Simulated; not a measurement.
All-electron atom: Cf15+ in [Hg] 5f3.

Calculated with a radial shooting solver on a logarithmic mesh with Libxc functionals: scalar-relativistic Kohn-Sham, r2SCAN, spin-polarised, spherical densities, finite nucleus; open shells are filled with parallel spins first (spin-orbit coupling, left out, can overturn this in heavy ions); meta-GGA in the generalised Kohn-Sham scheme; Fermi nuclear charge, rms radius 5.84 fm (estimated from 0.836 A^(1/3) + 0.57 fm).

Energy parts (eV):
total: -893973.34
kinetic: 1081125.66
electron-nucleus: -2266435.04
Hartree: 305459.52
exchange-correlation: -14123.48

Orbitals (lengths in bohr, moments of r in powers of bohr):
| orbital | occ. | eigenvalue (eV) | <r> | <r^4> |
|---|---|---|---|---|
| 1s down | 1 | -135920.3 | 0.01240 | 1.390e-07 |
| 1s up | 1 | -135920.2 | 0.01240 | 1.390e-07 |
| 2s down | 1 | -26321.28 | 0.05198 | 0.00001841 |
| 2s up | 1 | -26321.27 | 0.05198 | 0.00001841 |
| 2p up | 3 | -21403.96 | 0.04935 | 0.00001796 |
| 2p down | 3 | -21403.96 | 0.04935 | 0.00001796 |
| 3s up | 1 | -7009.047 | 0.1342 | 0.0006460 |
| 3s down | 1 | -7008.139 | 0.1342 | 0.0006458 |
| 3p up | 3 | -5659.823 | 0.1400 | 0.0008119 |
| 3p down | 3 | -5658.861 | 0.1400 | 0.0008118 |
| 3d up | 5 | -4597.293 | 0.1279 | 0.0006342 |
| 3d down | 5 | -4596.559 | 0.1278 | 0.0006340 |
| 4s up | 1 | -2067.879 | 0.2886 | 0.01257 |
| 4s down | 1 | -2067.488 | 0.2886 | 0.01258 |
| 4p up | 3 | -1626.430 | 0.3132 | 0.01800 |
| 4p down | 3 | -1626.191 | 0.3133 | 0.01800 |
| 4d up | 5 | -1219.490 | 0.3239 | 0.02220 |
| 4d down | 5 | -1219.167 | 0.3239 | 0.02217 |
| 4f up | 7 | -804.1398 | 0.3146 | 0.02297 |
| 4f down | 7 | -803.4019 | 0.3146 | 0.02291 |
| 5s up | 1 | -685.7414 | 0.5865 | 0.2039 |
| 5s down | 1 | -683.2903 | 0.5853 | 0.2024 |
| 5p up | 3 | -543.5369 | 0.6567 | 0.3252 |
| 5p down | 3 | -540.2849 | 0.6554 | 0.3235 |
| 5d up | 5 | -400.9474 | 0.7397 | 0.5455 |
| 5d down | 5 | -397.1524 | 0.7387 | 0.5449 |
| 6s up | 1 | -297.6062 | 1.118 | 2.574 |
| 6s down | 1 | -294.5564 | 1.121 | 2.609 |
| 5f up | 3 | -261.8794 | 0.8812 | 1.188 |
| 5f down | 0 | -257.7392 | 0.8812 | 1.195 |
| 6p up | 0 | -248.4436 | 1.261 | 4.180 |
| 6p down | 0 | -245.5871 | 1.263 | 4.202 |
| 7s up | 0 | -167.0051 | 1.890 | 20.44 |
| 7s down | 0 | -162.0294 | 1.864 | 19.69 |

The highest occupied level is 5f up at -261.88 eV. Spin moment in Bohr magnetons: 3. The density falls to 0.001 e/bohr^3 at r = 2.17 bohr. The electron density at the nucleus is 1.149e+07 e/bohr^3 (large components only).

Cost: the calculation behind this took 0.29 s (wall time) on one thread (processor not recorded).
